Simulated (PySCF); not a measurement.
Highest occupied level (eV) of eight silicon and germanium compounds: PBE beside B3LYP, computed with PySCF for isolated molecules in the bases named; differences from unrounded values. The eight are the first of their class met in an unordered collection, after screening for sound electronic states; none was chosen by its value. Each molecule has one DFT geometry for both levels.

```tsv
molecule	basis	B3LYP	PBE	difference
Se(Et)(GeH3) (C2H8GeSe), SMILES CC[Se][GeH3]	def2-TZVP	-6.24	-5.34	0.90
C3H7FOSi, SMILES O[SiH2]/C(C)=C/F	def2-TZVP	-7.15	-6.16	0.99
CH5NO2Si2, SMILES N#CO[Si@H](O)[SiH3]	def2-TZVP	-8.32	-7.19	1.13
C₃H₅Cl₂FSi, SMILES C=CC[Si](F)(Cl)Cl	def2-TZVP	-7.44	-6.54	0.90
C2H6F2Si, SMILES C[Si@H](F)CF	def2-TZVP	-8.36	-7.03	1.34
C₄H₇ClSi, SMILES C(=C=C)([SiH2]Cl)C	def2-TZVP	-7.37	-6.45	0.92
[(E)-2-silylethenyl]silane (C2H8Si2), SMILES [SiH3]/C=C/[SiH3]	def2-TZVP	-7.81	-6.94	0.86
C₂H₅F₂NSi, SMILES C/N=C/[SiH](F)F	def2-TZVP	-7.52	-6.25	1.27
```

PBE lies below B3LYP in 0 and above it in 8 of the eight; the mean signed difference is 1.04 and the largest 1.34 eV.
